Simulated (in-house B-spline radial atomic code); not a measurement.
Inner levels of protactinium as electrons are removed. A shift is the extra binding of the orbital against the neutral atom ([Rn] 5f5/2(2) 6d3/2(1) 7s2). The density at the nucleus is averaged over the nuclear charge. Computed with an all-electron radial atomic-structure program (B-spline basis): Dirac-Hartree-Fock, jj configuration that fills j = l - 1/2 first, finite nuclei.

A number in brackets counts the electrons of a j subshell.

| ion | configuration | shift of 3p3/2 (eV) | shift of 1s1/2 (eV) | shift of 2p1/2 (eV) | radius of 3p3/2 (bohr) | radius of 1s1/2 (bohr) | radius of 2p1/2 (bohr) | Σ<r²> (bohr²) | change of density at nucleus (bohr⁻³) |
| --- | --- | --- | --- | --- | --- | --- | --- | --- | --- |
| Pa41+ | [Kr] 4d10 4f5/2(4) | 1651.27 | 1690.6 | 1686.59 | 0.15746 | 0.013878 | 0.04667 | 3.1221 | -6930.62 |
| Pa42+ | [Kr] 4d10 4f5/2(3) | 1736.87 | 1775.16 | 1772.6 | 0.15735 | 0.013878 | 0.046672 | 2.9803 | -6300.5 |
| Pa43+ | [Kr] 4d10 4f5/2(2) | ? | ? | ? | ? | ? | ? | ? | ? |
| Pa44+ | [Kr] 4d10 4f5/2(1) | 1911.98 | 1948.56 | 1949 | 0.15711 | 0.013879 | 0.046676 | 2.7105 | -4979.85 |
| Pa45+ | [Kr] 4d10 | ? | ? | ? | ? | ? | ? | ? | ? |
| Pa46+ | [Kr] 4d3/2(4) 4d5/2(5) | 2086.27 | 2132.74 | 2134.72 | 0.15682 | 0.013879 | 0.046674 | 2.4389 | -3401.59 |
| Pa47+ | [Kr] 4d3/2(4) 4d5/2(4) | 2171.91 | 2229.28 | 2231.22 | 0.15664 | 0.013879 | 0.04667 | 2.2988 | -2496.22 |
| Pa48+ | [Kr] 4d3/2(4) 4d5/2(3) | 2258.41 | 2327.01 | 2328.88 | 0.15647 | 0.013879 | 0.046666 | 2.1618 | -1573.22 |
| Pa49+ | [Kr] 4d3/2(4) 4d5/2(2) | 2345.76 | 2425.93 | 2427.71 | 0.15628 | 0.013879 | 0.046661 | 2.0277 | -632.73 |
| Pa50+ | [Kr] 4d3/2(4) 4d5/2(1) | 2433.96 | 2526.04 | 2527.7 | 0.1561 | 0.013879 | 0.046657 | 1.8964 | 325.21 |
| Pa51+ | [Kr] 4d3/2(4) | 2523 | 2627.33 | 2628.85 | 0.15591 | 0.013879 | 0.046652 | 1.768 | 1300.86 |
| Pa52+ | [Kr] 4d3/2(3) | 2614.79 | 2733.14 | 2732.05 | 0.15572 | 0.013879 | 0.046643 | 1.6466 | 2367.49 |
| Pa53+ | [Kr] 4d3/2(2) | 2707.45 | 2840.2 | 2836.39 | 0.15553 | 0.013879 | 0.046634 | 1.5278 | 3453.05 |
| Pa54+ | [Kr] 4d3/2(1) | ? | ? | ? | ? | ? | ? | ? | ? |
| Pa55+ | [Ar] 3d10 4s2 4p6 | 2895.34 | 3058.06 | 3048.56 | 0.15515 | 0.013879 | 0.046614 | 1.2976 | 5680.89 |
| Pa56+ | [Ar] 3d10 4s2 4p1/2(2) 4p3/2(3) | 2985.14 | 3170.29 | 3154.55 | 0.15516 | 0.013879 | 0.046603 | 1.178 | 6939.1 |
| Pa57+ | [Ar] 3d10 4s2 4p1/2(2) 4p3/2(2) | 3075.59 | 3283.61 | 3261.5 | 0.15501 | 0.013878 | 0.046592 | 1.0603 | 8214.91 |

Task: Fill in the row of Pa43+.

Result: shift of 3p3/2 (eV): 1823.77; shift of 1s1/2 (eV): 1861.15; shift of 2p1/2 (eV): 1860.07; radius of 3p3/2 (bohr): 0.15723; radius of 1s1/2 (bohr): 0.013879; radius of 2p1/2 (bohr): 0.046674; Σ<r²> (bohr²): 2.8431; change of density at nucleus (bohr⁻³): -5650.25.

Task: Fill in the row of Pa45+.

Result: shift of 3p3/2 (eV): 2001.47; shift of 1s1/2 (eV): 2037.39; shift of 2p1/2 (eV): 2039.39; radius of 3p3/2 (bohr): 0.15699; radius of 1s1/2 (bohr): 0.013879; radius of 2p1/2 (bohr): 0.046678; Σ<r²> (bohr²): 2.5822; change of density at nucleus (bohr⁻³): -4289.49.

Task: Fill in the row of Pa54+.

Result: shift of 3p3/2 (eV): 2800.97; shift of 1s1/2 (eV): 2948.5; shift of 2p1/2 (eV): 2941.9; radius of 3p3/2 (bohr): 0.15534; radius of 1s1/2 (bohr): 0.013879; radius of 2p1/2 (bohr): 0.046624; Σ<r²> (bohr²): 1.4115; change of density at nucleus (bohr⁻³): 4557.38.

Timing: 18 timed runs behind this took 0.33 to 1.9 s of wall time each (median 0.53 s), on one thread (processor not recorded).
